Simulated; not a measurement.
Cartesian coordinates in Å:
```
C -0.910 0.360 -1.013
N 0.278 -0.279 -0.485
Si 0.731 -0.319 1.145
F 1.347 1.054 1.707
H -1.646 0.475 -0.213
H -1.372 -0.249 -1.794
H -0.712 1.356 -1.424
H 0.971 -0.495 -1.185
H 1.793 -1.339 1.298
H -0.478 -0.563 1.964
```

Charge 0, multiplicity 1.

**Question.** List the PBE/def2-TZVPP orbital energies in eV. (An estimate is asked.)

**Answer.** Computed: Occupied: -1780.23, -659.36, -380.42, -269.76, -137.85, -94.62, -94.57, -94.55, -29.06, -22.11, -16.72, -13.62, -12.07, -11.08, -10.74, -10.17, -10.12, -9.54, -8.58, -7.85, -5.97. Lowest empty: -0.13, 0.33, 0.95, 1.29, 1.80, 1.96, 2.64, 2.73.
